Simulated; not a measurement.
`[AlH2][O][GaH][CH]=S`. The species carries charge 0 and has multiplicity 1.

```xyz
9

Al   -2.017    0.540   -1.355
O    -0.538    0.474   -0.566
Ga    1.034    0.463    0.245
C     1.412   -1.118    1.373
S     2.765   -1.194    2.245
H    -3.245    1.202   -0.608
H    -2.124   -0.073   -2.811
H     2.009    1.658    0.052
H     0.706   -1.952    1.425
```

Problem. What are the harmonic wavenumbers in cm⁻¹ at PBE0-D4/def2-TZVP (finite differences of forces, unscaled)? (Best estimate.)

Solution. The program gave: 13, 40, 66, 81, 126, 213, 422, 448, 544, 553, 618, 633, 695, 793, 1050, 1097, 1217, 1931, 1934, 2023, 3071.

Wall-clock time of a run on this molecule: PBE0-D4/def2-TZVP vibrational analysis, 2.8 min. It ran on 4 threads of Intel Xeon Platinum 8488C. Shared host; development build.
